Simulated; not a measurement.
Reactions of CH$_{9}$BSiSn (`[CH3][SnH2][BH][SiH3]`).

Program: an electronic-structure code. Geometries: PBE0-D4/def2-TZVP. ΔE: electronic, gas phase. CBS: MP2 limit from def2 TZ/QZ plus the TZ coupled-cluster correction, frozen cores. DFT in def2-TZVPP. Elements past krypton have def2 core potentials. For In, Sn outer-core shells are correlated without core-valence functions, which leaves a few kJ/mol of doubt a bond. Each species was taken in one conformer, which may not be the lowest.

```
                                                                                       reaction  PBE0-D4 (eV)  PBE-D4 (eV)  ωB97X-V (eV)  MP2/CBS(def2) (eV)
                     `[CH3][SnH2][BH][SiH3]` + `CN[SiH3]` → `CN([SiH3])B[SiH3]` + `[CH3][SnH3]`         -1.55        -1.56         -1.56               -1.54
                             `[CH3][SnH2][BH][SiH3]` + `CBCl` → `CB(Cl)B[SiH3]` + `[CH3][SnH3]`         -0.10        -0.13         -0.08                0.04
               `[CH3][SnH2][BH][SiH3]` + `C#C[SiH2]S` → `C#C[SiH2]S[SiH3]` + `[BH2][SnH2][CH3]`         -0.70        -0.64         -0.73               -0.86
`[CH3][SnH2][BH][SiH3]` + `[OH][In]([OH])[SH]` → `[OH][In]([SH])[O][SiH3]` + `[BH2][SnH2][CH3]`         -0.98        -0.87         -1.14               -1.23
```

**Question.** Give the CCSD(T)/CBS values in the same order. (Best estimate.)

**Answer.** Computed: -1.51, 0.02, -0.73, -1.15 eV.

Largest T1 diagnostic: 0.016, for `[OH][In]([OH])[SH]`.

Wall times of runs on species here (7 to 15 atoms): PBE-D4/def2-TZVPP single point (11 runs), 0.9 to 4.6 s each; wB97X-V/def2-TZVPP single point (11 runs), 2.4 to 12 s each; PBE0-D4/def2-TZVP relaxation (11 runs), 4.8 s to 3.9 min each; PBE0-D4/def2-TZVP vibrational analysis (7 runs), 30 s to 2.8 min each. They ran on 2 to 4 threads of various AMD EPYC, Arm Neoverse and Intel Xeon processors (where recorded). Some hosts were shared with other jobs. The program was a development build.
